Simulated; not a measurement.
A made-up structure of CH3F2Si (charge +1), closed shell:

```
7
angstrom
C -0.3222 0.7673 -0.2029
Si 0.3687 -0.8339 0.2376
F 1.5359 -1.0165 1.2166
F -0.1648 -2.1511 -0.3416
H -0.2284 0.9018 -1.2875
H -0.4186 -3.0250 -0.3352
H -1.3901 0.7690 0.0466
```

It is relaxed with PBE-D4/def2-SVP and then PBE0-D4/def2-TZVP. Atoms count as bonded within 1.22 times the sum of their covalent radii (H–H: 0.88 Å). The end point is not checked to be a true minimum.

Does its bonding change? (A judgement: the text doesn't fix the answer.)

Computed: No: no bond forms or breaks.

Where it ends: The first stage lowers the energy by 3.10 eV in 14 steps. It ends as CH₃F₂Si ([CH2][Si]([F])[FH]), total charge +1:
```xyz
7
angstrom
C -0.5281 0.6195 -0.2708
Si 0.5163 -0.7125 -0.1620
F 1.6296 -1.2682 0.7717
F -0.4770 -2.2861 -0.1834
H -0.0555 1.6006 -0.3069
H -0.2777 -3.0385 0.3576
H -1.4271 0.4969 -0.8726
```

Labels in which every atom is bracketed show which atoms are joined, not bond orders.

For scale, one of the runs: PBE0-D4/def2-TZVP relaxation, 148 basis functions, launched by `dft run in.yaml --threads 2 --pin off --events-out ev --progress --plain --max-ram 4352MiB`. Hardware: 2 CPU threads of an Intel Xeon Platinum 8259CL, shared host. Wall time about 37 s.
